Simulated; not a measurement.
Conformers of `C#C[SiH](OC)OC`, each relaxed with PBE0-D4/def2-TZVP. CBS adds the triple-zeta coupled-cluster correction to the MP2 limit.

Not all of them had a frequency check.

Conformer A:

```xyz
15

C     0.504    0.900    2.448
C     0.327    0.566    1.302
Si    0.080    0.088   -0.450
O     0.629   -1.417   -0.717
C     1.949   -1.835   -0.455
O    -1.503    0.036   -0.811
C    -2.397    1.107   -0.617
H     0.658    1.191    3.462
H     0.799    1.085   -1.283
H     2.675   -1.274   -1.054
H     2.202   -1.718    0.604
H     2.026   -2.891   -0.718
H    -2.127    1.972   -1.233
H    -3.393    0.772   -0.909
H    -2.426    1.419    0.433
```

Conformer B:

```xyz
15

C     0.542    2.608   -0.551
C     0.138    1.475   -0.651
Si   -0.491   -0.240   -0.804
O    -1.007   -0.721    0.667
C    -1.799    0.031    1.556
O     0.679   -1.245   -1.304
C     1.909   -1.431   -0.635
H     0.901    3.609   -0.469
H    -1.557   -0.294   -1.824
H    -1.804   -0.478    2.521
H    -2.831    0.108    1.199
H    -1.399    1.041    1.692
H     1.757   -1.905    0.339
H     2.533   -2.080   -1.250
H     2.429   -0.478   -0.488
```

**Question.** Which is lowest in electronic energy at CCSD(T)/CBS (frozen core, def2 sets), and by how much? (Estimate.)

**Answer.** The program gave: B; A lies 7.2 kJ/mol higher.

**Question.** Give the energies relative to B (kJ/mol) with PBE-D4/def2-TZVPP, ωB97X-V/def2-TZVPP, r2SCAN/def2-TZVPP, SCS-MP2/def2-TZVPP, HF/def2-QZVPP, HF/CBS(def2), CCSD/CBS(def2). (An estimate is asked.)

**Answer.** Computed: 
```
             level    A
 PBE-D4/def2-TZVPP  7.3
ωB97X-V/def2-TZVPP  7.3
 r2SCAN/def2-TZVPP  6.2
SCS-MP2/def2-TZVPP  6.9
     HF/def2-QZVPP  5.3
      HF/CBS(def2)  5.2
    CCSD/CBS(def2)  6.9
```

Wall-clock times of runs on species here (15 atoms): PBE-D4/def2-TZVPP single point (2 runs), 2.6 to 5.5 s each; PBE0-D4/def2-TZVPP single point (2 runs), 3.6 to 6 s each; MP2/def2-QZVPP single point (2 runs), 6 to 6.5 s each; wB97X-V/def2-TZVPP single point (2 runs), 6.5 to 9 s each; CCSD(T)/def2-TZVPP single point (2 runs), 12 to 14 s each; PBE0-D4/def2-TZVP relaxation (2 runs), 25 to 39 s each. They ran on one NVIDIA H100 GPU, with 2 threads of AMD EPYC 7R13. The hosts and some GPUs were shared with other jobs. The program was a development build.
